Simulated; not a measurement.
The first iterations of a band of CH7NSi + ClH (12 atoms, charge 0, multiplicity 1).

Level of theory: RKS PBE/def2-SVP.

```json
{
 "movable images": "5",
 "climbing image": "yes",
 "spring": "5.0 eV/Å²",
 "optimiser": "quadratic models (default)",
 "start path": "through a guess of the saddle point",
 "force threshold": "0.03 eV/Å",
 "iteration limit": "60",
 "end points": "relaxed"
}
```

Image 0:

```xyz
12
Properties=species:S:1:pos:R:3
Si -1.153 0.916 0.493
N -0.135 -0.501 0.120
C 0.509 -0.619 -1.195
H -2.354 1.028 -0.414
H -0.295 2.132 0.312
H -1.607 0.751 1.911
H 1.163 -0.323 1.129
Cl 2.308 -0.069 1.840
H -0.548 -1.392 0.426
H 1.063 0.317 -1.412
H -0.205 -0.801 -2.029
H 1.254 -1.439 -1.181
```

Image 6:

```xyz
12
Properties=species:S:1:pos:R:3
Si -0.722 1.413 0.903
N 0.050 -0.933 0.131
C 0.637 -0.985 -1.207
H -1.239 1.308 -0.502
H -1.164 2.787 1.367
H -1.325 0.474 1.908
H 0.743 -1.195 0.844
Cl 1.375 1.636 1.060
H -0.733 -1.595 0.220
H 1.478 -0.265 -1.254
H -0.116 -0.660 -1.954
H 1.016 -1.986 -1.516
```

| iteration | highest image above the first end (eV) | largest band force component (eV/Å) |
| --- | --- | --- |
| 1 | 1.278 | 5.111 |
| 2 | 0.506 | 2.150 |
| 3 | 0.631 | 5.336 |
| 4 | 0.263 | 0.984 |
| 5 | 0.245 | 0.409 |
| 6 | 0.241 | 0.396 |

Question: Does the band converge within its limit, and where does its top end?

Answer: It converged. It ended after 19 iterations with the highest image 0.191 eV above the first end. A vibrational analysis at the climbing image gives one clearly imaginary mode, 117i cm⁻¹: a first-order saddle point. The orbitals stay closed-shell, which can raise the energy where a bond breaks towards radicals; this wasn't checked here.

Run time: 5.1 min on 2 threads of Arm Neoverse N1, on a shared host, peak memory 0.14 GiB.
